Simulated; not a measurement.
Results of a calculation; reference values are marked as such.
Ac, configuration [Rn] 7s2 7p1 (not the ground configuration). Code: a radial shooting solver on a logarithmic mesh with Libxc functionals. Model: scalar-relativistic Kohn-Sham, PBE, spin-polarised, spherical densities, finite nucleus; open shells are filled with parallel spins first (spin-orbit coupling, left out, can overturn this in heavy ions); Fermi nuclear charge, rms radius 5.6697 fm.

X-ray form factor f0, the Fourier transform of the density (f0(0) = 89):

sin(theta)/lambda (1/angstrom)  f0 (electrons)
0.05                                    86.924
0.1                                     82.787
0.15                                    78.543
0.2                                     74.378
0.25                                    70.284
0.3                                     66.390
0.4                                     59.489
0.5                                     53.635
0.6                                     48.535
0.8                                     40.179
1                                       33.850
1.25                                    27.734
1.5                                     22.939
2                                       16.784

The run behind this needed 0.31 s on one thread (processor not recorded).
